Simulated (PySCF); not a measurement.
# [Au(HCN)2]+ at several levels of theory

Computed with PySCF 2.14.0 (density fitting, no spin-orbit coupling) at the geometry relaxed with TPSS:

```xyz
7
[Au(HCN)2]+ (singlet)
Au    0.0000    0.0000    0.0000
N     0.0000    0.0000    1.9769
C     0.0000    0.0000    3.1332
H     0.0000    0.0000    4.2207
N     0.0000    0.0000   -1.9769
C     0.0000    0.0000   -3.1332
H     0.0000    0.0000   -4.2207
```

```csv
level,basis,state,HOMO (eV),gap (eV),charge on Au1 (e),dipole about the centre of mass (D),largest force component (eV/Å)
TPSS,"Au def2-SVP with ECP60, N def2-SVP, C def2-SVP, H def2-SVP",singlet,-11.78,5.08,0.39,0.00,0.02
TPSS,"Au def2-TZVP with ECP60, N def2-TZVP, C def2-TZVP, H def2-TZVP",singlet,-11.75,5.01,0.28,0.00,0.89
TPSS,"Au x2c-SVPall, N x2c-SVPall, C x2c-SVPall, H x2c-SVPall",singlet,-11.89,5.15,0.45,0.00,0.19
```

Charges are Mulliken's, which hang on the basis. The relaxation used the grid (50, 194), these runs (75, 302) or, all-electron (x2c bases, spin-free X2C Hamiltonian), (99, 590).

Task: Order these levels, in the first row's basis, by the HOMO–LUMO gap they give here, smallest first.
A. revPBE
B. HF
C. TPSSh
D. PBE0

Result: A (4.93 eV), C (5.96 eV), D (7.17 eV), B (13.69 eV).

Task: And their other results?

Result: 
```json
{"level": "PBE0", "state": "singlet", "HOMO (eV)": "-12.97", "gap (eV)": "7.17", "charge on Au1 (e)": "0.42", "dipole about the centre of mass (D)": "0.00", "largest force component (eV/Å)": "1.28"}
{"level": "revPBE", "state": "singlet", "HOMO (eV)": "-11.75", "gap (eV)": "4.93", "charge on Au1 (e)": "0.37", "dipole about the centre of mass (D)": "0.00", "largest force component (eV/Å)": "0.58"}
{"level": "HF", "state": "singlet", "HOMO (eV)": "-15.60", "gap (eV)": "13.69", "charge on Au1 (e)": "0.60", "dipole about the centre of mass (D)": "0.00", "largest force component (eV/Å)": "5.89"}
{"level": "TPSSh", "state": "singlet", "HOMO (eV)": "-12.23", "gap (eV)": "5.96", "charge on Au1 (e)": "0.41", "dipole about the centre of mass (D)": "0.00", "largest force component (eV/Å)": "0.66"}
```

In the first row's basis the gap widens with exact exchange: 4.9 to 5.1 eV for revPBE, TPSS (none); 6.0 to 7.2 eV for TPSSh, PBE0 (a fixed share); 13.7 eV for Hartree–Fock (rising or full at long range).

No frequency check is given that shows the relaxed geometry to be a minimum. No other spin state of this charge was computed.

Timing: 7 timed runs behind this (inputs of 7 atoms) needed 1.5 to 27 s of wall time each (median 5.3 s), on 2 threads of Arm Neoverse V2. The hosts were shared, so the times are rough.
